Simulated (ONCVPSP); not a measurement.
**PBE ONCV dataset for praseodymium (Pr), scalar-relativistic all-electron reference.**

Input for ONCVPSP 4.0.1:

```
# ATOM AND REFERENCE CONFIGURATION
# atsym  z   nc   nv     iexc    psfile
  Pr 59.00   12    2        4      upf
#
#   n    l    f
    1    0    2.00
    2    0    2.00
    2    1    6.00
    3    0    2.00
    3    1    6.00
    3    2   10.00
    4    0    2.00
    4    1    6.00
    4    2   10.00
    4    3    2.00
    5    0    2.00
    5    1    6.00
    5    2    1.00
    6    0    2.00
#
# PSEUDOPOTENTIAL AND OPTIMIZATION
# lmax
    2
#
#   l,   rc,      ep,       ncon, nbas, qcut
    0    3.00    0.00    4    8    2.70
    1    3.15    0.15    3    6    3.10
    2    3.65    0.00    4    8    4.60
#
# LOCAL POTENTIAL
# lloc, lpopt,  rc(5),   dvloc0
    4    5    2.65    4.00
#
# VANDERBILT-KLEINMAN-BYLANDER PROJECTORs
# l, nproj, debl
    0    1    2.80
    1    2    3.50
    2    1    2.10
#
# MODEL CORE CHARGE
# icmod, fcfact, rcfact
    3    4.50    1.20
#
# LOG DERIVATIVE ANALYSIS
# epsh1, epsh2, depsh
   -2.00    5.00    0.02
#
# OUTPUT GRID
# rlmax, drl
    6.00    0.01
#
# TEST CONFIGURATIONS
# ncnf
    4
# nvcnf
#   n    l    f
    2
    5    2    1.00
    6    0    1.00
#
    2
    5    2    1.00
    6    0    0.00
#
    2
    5    2    1.00
    6    0    1.50
#
    2
    5    2    2.00
    6    0    0.00
#
```

Command:

```bash
oncvpsp.x < Pr.dat > Pr.out
```

Resulting log (shortened: citation, most of the input echo, consistency checks and plot data are left out):

```
ONCVPSP  (Optimized Norm-Conservinng Vanderbilt PSeudopotential)
scalar-relativistic version 4.0.1

#   n    l    f        energy (Ha)
    1    0    2.00    -1.5369842E+03
    2    0    2.00    -2.4746356E+02
    2    1    6.00    -2.2143401E+02
    3    0    2.00    -5.3608022E+01
    3    1    6.00    -4.5365397E+01
    3    2   10.00    -3.3796518E+01
    4    0    2.00    -1.0854253E+01
    4    1    6.00    -8.1557892E+00
    4    2   10.00    -4.2950969E+00
    4    3    2.00    -2.2841740E-01
    5    0    2.00    -1.5496557E+00
    5    1    6.00    -8.8098173E-01
    5    2    1.00    -1.1025380E-01
    6    0    2.00    -1.3991547E-01

Reference configufation results
  iterations    26
  all-electron total energy (Ha)   -9.23728862D+03

Begin loop to  construct optimized pseudo wave functions
and semi-local pseudopoentials for all angular momenta

Calculating optimized projector #   1

 for l=   0

    Fraction of norm inside rc  0.179522
    Optimizing pswf for qcut=   2.69 a_B^-1,  ecut=   3.63 Ha

optimize: ERROR ps0norm > uunorm, code will stop
```

The run stopped because the continuity conditions at rc already need more norm inside rc than the all-electron wave has, so norm conservation cannot be met.

The run took about 0.39 s on one core of a shared server CPU.
